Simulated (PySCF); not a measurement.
Compound: C4H4F3N2 (charge +1).
Atom-mapped SMILES: `[F:1][C:2]([F:3])([F:4])[c:5]1[nH:6][cH:7][cH:8][nH+:9]1`

Geometry (GFN2-xTB, Å), atoms numbered from 1 in this order:
```
atom  x, y, z in Å
F1     2.176    1.443    0.544
C2     1.887    0.248    0.045
F3     2.452   -0.692    0.791
F4     2.395    0.171   -1.182
C5     0.380    0.050    0.014
N6    -0.533    1.016   -0.099
C7    -1.770    0.454   -0.104
C8    -1.596   -0.896    0.010
N9    -0.257   -1.119    0.081
H10   -0.334    2.011   -0.158
H11   -2.671    1.031   -0.184
H12   -2.320   -1.687    0.043
H13    0.187   -2.028    0.181
```

NICS = −σ at a ghost point: NICS(0) at the centroid of the ring atoms, NICS(1) 1 Å to either side along the normal of their mean plane, zz for the tensor component along that normal. Level: GIAO PBE0/pcSseg-1 (PySCF, non-relativistic, gas phase) on the GFN2-xTB geometry, one conformer.

Ring bond lengths (Å), with Mayer bond orders in brackets: C5–N6 1.333 (1.25), N6–C7 1.359 (1.17), C7–C8 1.366 (1.59), C8–N9 1.359 (1.17), N9–C5 1.333 (1.25).

Problem. What do the NICS probes read (ppm)?

Solution. 
| ring | type | NICS(0) | NICS(1), two faces | NICS(1)zz, two faces | rms pucker (Å) | centre to ring atoms, mean (Å) |
| --- | --- | --- | --- | --- | --- | --- |
| C5–N6–C7–C8–N9 | 5-membered ring with 2 N; formal bonds all aromatic | -14.9 | -10.9 / -11.1 | -29.6 / -30.0 | 0.00 | 1.15 |

Problem. What can be read from them?

Solution. 
- C5–N6–C7–C8–N9: mean NICS(1)zz -29.8 ppm, shielded. The ring is flat and has no four-coordinate atom; by the NICS criterion it is aromatic.

Problem. What does the geometric index give? HOMA = 1 − mean of α(R − Ropt)² over the ring bonds, with Krygowski's 1993 parameters (CC: Ropt 1.388 Å, α 257.7 Å⁻²; CN: Ropt 1.334 Å, α 93.52 Å⁻²).

Solution. 
- C5–N6–C7–C8–N9: HOMA 0.95; the largest term is that of C7–C8, α(R − Ropt)² = 0.12. The geometric and the magnetic index point the same way.

Problem. At the second NICS(1) probe listed for ring C5–N6–C7–C8–N9, 1 Å off the ring, how large is the induced field along the normal in 1 T applied along it?

Solution. NICSzz × B0 = -30.0 ppm × 1 T = -30 μT, against the applied field.

Timing: the PBE0/pcSseg-1 NMR shielding run behind this (13 atoms in its input) needed 22 s (wall time) on one thread (processor not recorded).
